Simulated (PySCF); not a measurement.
HAlClFSe (SMILES [F][Al]([Cl])[SeH]), singlet, geometry from GFN2-xTB (such geometries of metal compounds can be far from the true shape); PySCF with HF/6-31G, IEF-PCM(water).

Starting point, a job that works:

Input for PySCF:
```python
from pyscf import gto, scf, solvent

mol = gto.M(
    atom='''
Al    0.07090545   -0.46661052    0.58425776
Cl    1.80408437   -1.49793956    0.54056999
F    -0.99924496   -0.70788691    1.82368913
Se   -0.61048183    1.07609139   -0.96889304
H    -1.84161832    1.31478426   -0.25587936
''',
    basis='6-31g',
    verbose=4,
)

mf = scf.RHF(mol)
mf = mf.PCM()
mf.with_solvent.method = 'IEF-PCM'
mf.with_solvent.eps = 78.3553
mf.kernel()
```

It converges to -3201.00890 Eh.

Edit:
```diff
 mf = mf.PCM()
-mf.with_solvent.method = 'IEF-PCM'
+mf.with_solvent.method = 'IEFPCM-SMD'
 mf.with_solvent.eps = 78.3553
```

Question: What happens when this is run?

Answer: The model's name is misspelt. The program stops before any SCF cycle: `RuntimeError: Unknown implicit solvent model: IEFPCM-SMD`.

Edit:
```diff
 mf.with_solvent.method = 'IEF-PCM'
-mf.with_solvent.eps = 78.3553
+mf.with_solvent.eps = 1.78
 mf.kernel()
```

Question: What happens when this is run?

Answer: The optical dielectric constant of water was typed for the static one. The run ends without an error, but with the wrong result: -3200.99380 Eh against -3201.00890 Eh for the correct input (9.48 kcal/mol).
